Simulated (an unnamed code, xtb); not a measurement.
## A geometry optimisation of CBClF+ with r2SCAN-D4/def2-SVP

The starting geometry of this gas-phase singlet has its atoms placed at random.

```json
{"atom": "C", "x (Å)": "-0.7116", "y (Å)": "1.1575", "z (Å)": "-1.2746"}
{"atom": "B", "x (Å)": "-0.8121", "y (Å)": "-0.4076", "z (Å)": "0.1475"}
{"atom": "Cl", "x (Å)": "0.3761", "y (Å)": "0.7897", "z (Å)": "1.0479"}
{"atom": "F", "x (Å)": "1.6666", "y (Å)": "0.3158", "z (Å)": "0.0774"}
```

Problem. Guess where an optimisation with r2SCAN-D4/def2-SVP ends from this start.

Solution. It ends as a structure with Cl3 bridging B2 and F4, given below by its coordinates. Distances that change by over a tenth: B2–Cl3 (1.91 → 1.62 Å). Contacts that close: C1–B2 (2.12 → 1.53 Å).

The energy falls by 3.82 eV over 13 steps:

| step | E − E(last) (eV) |
| --- | --- |
| 1 | 3.817 |
| 2 | 1.930 |
| 4 | 0.387 |
| 5 | 0.258 |
| 6 | 0.208 |
| 8 | 0.094 |
| 9 | 0.025 |
| 10 | 0.001 |
| 12 | 0.000 |
| 13 | 0.000 |

Final geometry (Å):

```xyz
4

C    -1.7183    0.6285   -1.2181
B    -0.4857    0.5396   -0.3145
Cl    0.5064    0.5937    0.9655
F     2.2166    0.0936    0.5654
```

From the same start GFN2-xTB reaches the same bonding as this run.

From so rough a start the end depends on the optimiser's path, so another program may land elsewhere. No frequencies were run, so the end isn't proven a minimum. Run with the unnamed code, 9.3 s on 2 threads of Intel(R) Xeon(R) 6975P-C (Granite Rapids), with other jobs on the host.
